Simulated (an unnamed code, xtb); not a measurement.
PBE against PBE0 for C3H10Ge (SMILES C[CH](C)[GeH3]), multiplicity 1. Each level is taken at its own relaxed geometries (xtb for GFN2-xTB; the unnamed code for the rest; where no basis is named, def2-TZVP; DFT functionals carry a dispersion term only where D3 is named).

The structure compared is the lowest at PBE0 among those that both levels reach and that pass the checks made (modes over 15 cm⁻¹, clear bonding, no singlet with degenerate open orbitals and, where defined, T1 under 0.022 for singlets or 0.03 for open shells and <S²> within 0.1 of the pure value). Its geometry at PBE0:

```xyz
14

C      1.4654    -0.2767     0.3569
C     -0.0270     0.0053     0.4717
C     -0.8577    -1.2493     0.2355
Ge    -0.5669     1.4490    -0.7564
H     -2.0685     1.7611    -0.6048
H     -0.3017     1.0167    -2.2129
H      0.2353     2.7341    -0.4741
H     -0.2378     0.3830     1.4787
H     -1.9278    -1.0637     0.3567
H     -0.7020    -1.6443    -0.7733
H     -0.5766    -2.0399     0.9398
H      1.7689    -1.0571     1.0632
H      2.0695     0.6101     0.5646
H      1.7268    -0.6284    -0.6460
```
Charge 0, spin multiplicity 1.

| quantity | GFN2-xTB | PBE | PBE0 | PBE − PBE0 |
|---|---|---|---|---|
| mean C–C bond (Å) | 1.524 | 1.532 | 1.523 | +0.009 |
| mean C–Ge bond (Å) | 1.990 | 1.989 | 1.971 | +0.018 |
| mean C–H bond (Å) | 1.090 | 1.102 | 1.095 | +0.007 |
| mean Ge–H bond (Å) | 1.497 | 1.552 | 1.541 | +0.010 |
| highest mode (cm⁻¹) | 3014 | 3032 | 3115 | -82 |
| harmonic zero-point energy (kcal/mol) | 71.53 | 70.82 | 73.06 | -2.24 |

The ab initio and DFT runs are restricted. Only some starts were tried; other isomers or loose complexes may lie lower. Modes are matched by rank, not by symmetry. 

PBE0 is itself an approximate functional, so these are differences between two approximations. Differences are taken before rounding.
The multiplicity was held at 1; other spin states were not compared, and one may lie lower.
Bonds are judged by distance (1.2 times the sum of covalent radii, 1.32 for bridging hydrogen, 1.5 where pieces are held stiffly; atoms across a flat four-ring of two O, N, S or halogen bridges, and doubly bridged s-block atoms, are not joined).
